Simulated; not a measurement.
Relaxation of C2H8Ge2 (intended: SMILES C=[CH][GeH2][GeH3]; every atom displaced at random, sigma 0.30 A). Method: PBE0/def2-TZVP, restricted.

Input:
```yaml
crystal:
  periodic: [false, false, false]
  atoms:
    - { symbol: C, position_ang: [-2.735, -0.7094, 0.146] }
    - { symbol: C, position_ang: [-1.1552, -0.2885, 0.1376] }
    - { symbol: Ge, position_ang: [-0.019, 0.8692, -0.2279] }
    - { symbol: Ge, position_ang: [2.3515, -0.2881, 0.0538] }
    - { symbol: H, position_ang: [-3.0761, -1.7305, 0.0802] }
    - { symbol: H, position_ang: [-2.8071, 0.7074, 0.113] }
    - { symbol: H, position_ang: [-0.731, -1.2192, 0.0897] }
    - { symbol: H, position_ang: [-0.2411, 1.4823, -1.3163] }
    - { symbol: H, position_ang: [-0.2465, 1.4654, 1.277] }
    - { symbol: H, position_ang: [2.6543, -0.9615, 1.2694] }
    - { symbol: H, position_ang: [2.9736, 1.5434, -0.2275] }
    - { symbol: H, position_ang: [3.0317, -0.8704, -1.3949] }
basis:
  gaussian: { orbitals: def2-TZVP }
hamiltonian:
  xc: pbe0
magnetization:
  spin_polarized: false
relax:
  f_tol: 0.004
  max_steps: 150
  escape_saddle: false
```

Output:

```
[...]
the calculation of the forces begins
reference -115223.92305228 eV, -4234.4010705912 hartree; 42, 42 occupied and 164, 164 virtual orbitals, 1514 factors
relax step  19: F+E_penalty+E_count = -115223.92301519 eV  Δ(F+E_penalty+E_count) = -3.265e-3 eV  max|allowed force component| = 1.648e-1 eV/Å  Δτ_max = 0.1468 Å  (29 SCF iters, accepted)
these checks for a lower state are left out or cut short: starts, cluster_reference, orbital_swaps, neighbouring_geometries, increment
integrals: 0.16 GiB planned
1514 factors; their error is unknown
mean field: 1.45 GiB planned
mean field -115223.92386114 eV, -4234.4011003164 hartree, gradient 1.9e-5 eV, S^2 0.000000; 0 other end points of the search recorded, 0 dependent functions left out
the calculation of the forces begins
reference -115223.92389819 eV, -4234.4011016776 hartree; 42, 42 occupied and 164, 164 virtual orbitals, 1514 factors
relax step  20: F+E_penalty+E_count = -115223.92386114 eV  Δ(F+E_penalty+E_count) = -8.460e-4 eV  max|allowed force component| = 1.818e-1 eV/Å  Δτ_max = 0.0998 Å  (29 SCF iters, accepted)
these checks for a lower state are left out or cut short: starts, cluster_reference, orbital_swaps, neighbouring_geometries, increment
integrals: 0.16 GiB planned
1514 factors; their error is unknown
mean field: 1.45 GiB planned
mean field evaluation 160: about -115223.9230 eV, gradient 1.8e-5 eV
mean field -115223.92304803 eV, -4234.4010704348 hartree, gradient 1.8e-5 eV, S^2 0.000000; 0 other end points of the search recorded, 0 dependent functions left out
the calculation of the forces begins
reference -115223.92308488 eV, -4234.4010717893 hartree; 42, 42 occupied and 164, 164 virtual orbitals, 1514 factors
relax step  21: F+E_penalty+E_count = -115223.92304803 eV  Δ(F+E_penalty+E_count) = +8.131e-4 eV  max|allowed force component| = 1.138e-1 eV/Å  Δτ_max = 0.0573 Å  (31 SCF iters, rejected (line search))
these checks for a lower state are left out or cut short: starts, cluster_reference, orbital_swaps, neighbouring_geometries, increment
integrals: 0.16 GiB planned
1514 factors; their error is unknown
mean field: 1.45 GiB planned
mean field -115223.92653339 eV, -4234.4011985195 hartree, gradient 1.9e-5 eV, S^2 0.000000; 0 other end points of the search recorded, 0 dependent functions left out
the calculation of the forces begins
reference -115223.92657036 eV, -4234.4011998781 hartree; 42, 42 occupied and 164, 164 virtual orbitals, 1514 factors
relax step  22: F+E_penalty+E_count = -115223.92653339 eV  Δ(F+E_penalty+E_count) = -2.672e-3 eV  max|allowed force component| = 3.450e-2 eV/Å  Δτ_max = 0.0287 Å  (31 SCF iters, accepted)
these checks for a lower state are left out or cut short: starts, cluster_reference, orbital_swaps, neighbouring_geometries, increment
integrals: 0.16 GiB planned
1514 factors; their error is unknown
mean field: 1.46 GiB planned
mean field -115223.92697932 eV, -4234.4012149071 hartree, gradient 2.3e-5 eV, S^2 0.000000; 0 other end points of the search recorded, 0 dependent functions left out
the calculation of the forces begins
reference -115223.92701625 eV, -4234.4012162645 hartree; 42, 42 occupied and 164, 164 virtual orbitals, 1514 factors
relax step  23: F+E_penalty+E_count = -115223.92697932 eV  Δ(F+E_penalty+E_count) = -4.459e-4 eV  max|allowed force component| = 1.033e-2 eV/Å  Δτ_max = 0.0243 Å  (30 SCF iters, accepted)
these checks for a lower state are left out or cut short: starts, cluster_reference, orbital_swaps, neighbouring_geometries, increment
integrals: 0.16 GiB planned
1514 factors; their error is unknown
mean field: 1.45 GiB planned
mean field -115223.92712908 eV, -4234.4012204109 hartree, gradient 2.3e-5 eV, S^2 0.000000; 0 other end points of the search recorded, 0 dependent functions left out
the calculation of the forces begins
reference -115223.92716598 eV, -4234.4012217668 hartree; 42, 42 occupied and 164, 164 virtual orbitals, 1514 factors
relax step  24: F+E_penalty+E_count = -115223.92712908 eV  Δ(F+E_penalty+E_count) = -1.498e-4 eV  max|allowed force component| = 2.388e-3 eV/Å  Δτ_max = 0.0164 Å  (30 SCF iters, accepted)
these checks for a lower state are left out or cut short: starts, cluster_reference, orbital_swaps, neighbouring_geometries, increment
integrals: 0.16 GiB planned
1514 factors; their error is unknown
mean field: 1.45 GiB planned
mean field -115223.92723666 eV, -4234.4012243643 hartree, gradient 2.0e-5 eV, S^2 0.000000; 0 other end points of the search recorded, 0 dependent functions left out
the calculation of the forces begins
reference -115223.92727348 eV, -4234.4012257173 hartree; 42, 42 occupied and 164, 164 virtual orbitals, 1514 factors
relax step  25: F+E_penalty+E_count = -115223.92723666 eV  Δ(F+E_penalty+E_count) = -1.076e-4 eV  max|allowed force component| = 1.410e-2 eV/Å  Δτ_max = 0.0346 Å  (31 SCF iters, accepted)
these checks for a lower state are left out or cut short: starts, cluster_reference, orbital_swaps, neighbouring_geometries, increment
integrals: 0.16 GiB planned
1514 factors; their error is unknown
mean field: 1.46 GiB planned
mean field evaluation 192: about -115223.9271 eV, gradient 3.4e-1 eV
mean field -115223.92722917 eV, -4234.4012240889 hartree, gradient 1.9e-5 eV, S^2 0.000000; 0 other end points of the search recorded, 0 dependent functions left out
the calculation of the forces begins
reference -115223.92726595 eV, -4234.4012254408 hartree; 42, 42 occupied and 164, 164 virtual orbitals, 1514 factors
relax step  26: F+E_penalty+E_count = -115223.92722917 eV  Δ(F+E_penalty+E_count) = +7.495e-6 eV  max|allowed force component| = 8.988e-3 eV/Å  Δτ_max = 0.0090 Å  (32 SCF iters, rejected (line search))
these checks for a lower state are left out or cut short: starts, cluster_reference, orbital_swaps, neighbouring_geometries, increment
integrals: 0.16 GiB planned
1514 factors; their error is unknown
mean field: 1.46 GiB planned
mean field -115223.92726130 eV, -4234.4012252696 hartree, gradient 2.2e-5 eV, S^2 0.000000; 0 other end points of the search recorded, 0 dependent functions left out
the calculation of the forces begins
reference -115223.92729810 eV, -4234.4012266221 hartree; 42, 42 occupied and 164, 164 virtual orbitals, 1514 factors
relax step  27: F+E_penalty+E_count = -115223.92726130 eV  Δ(F+E_penalty+E_count) = -2.464e-5 eV  max|allowed force component| = 4.660e-3 eV/Å  Δτ_max = 0.0043 Å  (31 SCF iters, accepted)
these checks for a lower state are left out or cut short: starts, cluster_reference, orbital_swaps, neighbouring_geometries, increment
integrals: 0.16 GiB planned
1514 factors; their error is unknown
mean field: 1.46 GiB planned
mean field -115223.92726398 eV, -4234.4012253683 hartree, gradient 1.9e-5 eV, S^2 0.000000; 0 other end points of the search recorded, 0 dependent functions left out
the calculation of the forces begins
reference -115223.92730078 eV, -4234.4012267208 hartree; 42, 42 occupied and 164, 164 virtual orbitals, 1514 factors
relax step  28: F+E_penalty+E_count = -115223.92726398 eV  Δ(F+E_penalty+E_count) = -2.686e-6 eV  max|allowed force component| = 3.690e-3 eV/Å  Δτ_max = 0.0021 Å  (33 SCF iters, accepted)
integrals: 0.16 GiB planned
1514 factors; their error is unknown
mean field: 1.46 GiB planned
mean field evaluation 224: about -115223.9273 eV, gradient 3.1e-3 eV
mean field -115223.92726398 eV, -4234.4012253683 hartree, gradient 5.0e-5 eV, S^2 0.000000; 1 other end points of the search recorded, 0 dependent functions left out
the calculation of the forces begins
reference -115223.92730078 eV, -4234.4012267208 hartree; 42, 42 occupied and 164, 164 virtual orbitals, 1514 factors
Total energy: -115223.92730078 eV, -4234.4012267208 hartree
Atom 0 at    -2.270817    -0.675613     0.456993 Å, force    -0.000330    -0.000731    -0.000569 eV/Å
Atom 1 at    -1.275104    -0.559442    -0.413668 Å, force     0.002701     0.003690    -0.000295 eV/Å
Atom 2 at     0.020584     0.885916    -0.368565 Å, force    -0.001933    -0.001546     0.001569 eV/Å
Atom 3 at     2.243403     0.047710     0.135841 Å, force     0.000775     0.000166    -0.001142 eV/Å
Atom 4 at    -2.974675    -1.502615     0.415494 Å, force    -0.000878    -0.000882    -0.000430 eV/Å
Atom 5 at    -2.431318     0.049857     1.249487 Å, force    -0.000107     0.000714     0.001010 eV/Å
Atom 6 at    -1.162351    -1.316502    -1.186932 Å, force    -0.000298    -0.000919    -0.000010 eV/Å
Atom 7 at     0.059286     1.601369    -1.733821 Å, force     0.000582    -0.000365     0.000503 eV/Å
Atom 8 at    -0.421297     1.895291     0.708297 Å, force     0.000002    -0.000481    -0.000504 eV/Å
Atom 9 at     2.270316    -0.607223     1.527191 Å, force    -0.000258     0.000853    -0.000783 eV/Å
Atom 10 at     3.276032     1.187902     0.112400 Å, force    -0.000239    -0.000776    -0.000299 eV/Å
Atom 11 at     2.666043    -1.006550    -0.902617 Å, force    -0.000016     0.000277     0.000950 eV/Å
Dipole moment:    -0.120071    -0.077654     0.003629 e Å
```

Vibrations at the relaxed geometry, end of the output:

```
Atom 4 at    -2.974676    -1.502615     0.415494 Å, force    -0.000863    -0.000893    -0.000423 eV/Å
Atom 5 at    -2.431318     0.049857     1.249487 Å, force    -0.000122     0.000724     0.001029 eV/Å
Atom 6 at    -1.162351    -1.316502    -1.186932 Å, force    -0.000340    -0.000913    -0.000043 eV/Å
Atom 7 at     0.059286     1.601369    -1.733820 Å, force     0.000591    -0.000380     0.000542 eV/Å
Atom 8 at    -0.421297     1.895291     0.708297 Å, force     0.000040    -0.000451    -0.000525 eV/Å
Atom 9 at     2.270316    -0.607223     1.527191 Å, force    -0.000318     0.000802    -0.000776 eV/Å
Atom 10 at     3.276032     1.187902     0.112400 Å, force    -0.000262    -0.000802    -0.000292 eV/Å
Atom 11 at     2.666043    -1.006550    -0.902617 Å, force    -0.000060     0.000301     0.000933 eV/Å
Dipole moment:    -0.120073    -0.077651     0.003629 e Å
Vibrations: 55.33 76.87 119.10 244.11 275.21 350.65 430.82 484.89 537.77 585.40 696.03 709.03 802.23 861.12 882.90 884.64 990.38 1018.56 1039.46 1283.64 1435.77 1669.80 2124.85 2134.98 2140.20 2149.31 2152.43 3129.76 3152.37 3213.11 cm⁻¹, zero-point energy 2.208825 eV
```

Outcome: the intended bonds are there; minimum. Bonds are judged by distance (1.2 times the sum of covalent radii, 1.32 for bridging hydrogen, 1.5 where pieces are held stiffly; atoms across a flat four-ring of two O, N, S or halogen bridges, and doubly bridged s-block atoms, are not joined).
